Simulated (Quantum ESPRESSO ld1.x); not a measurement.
Results of a calculation; reference values are marked as such.
All-electron atom: K17+ in [He]. Code: ld1.x of Quantum ESPRESSO 7.5. Model: non-relativistic Kohn-Sham, BLYP, spin-unpolarised, spherical densities, point nucleus.

Radial electron density D(r) = 4 pi r^2 rho(r):

r (bohr)  D(r) (e/bohr)
0.003847         0.6790
0.004479         0.8984
0.005214          1.184
0.00607           1.553
0.007066          2.027
0.008226          2.628
0.009577          3.384
0.01115           4.320
0.01298           5.462
0.01511           6.827
0.01759           8.422
0.02048           10.23
0.02384           12.21
0.02775           14.27
0.03231           16.28
0.03761           18.06
0.04379           19.40
0.05097           20.07
0.05934           19.87
0.06908           18.71
0.08042           16.60
0.09363           13.76
0.109             10.53
0.1269            7.351
0.1477            4.610
0.172             2.552
0.2002            1.222
0.2331           0.4948
0.2713           0.1649
0.3159          0.04396

D(r) has 1 maximum, at r = 0.0535 bohr.

Cost: the run behind this took 1.1 s (wall time) on one thread (processor not recorded).
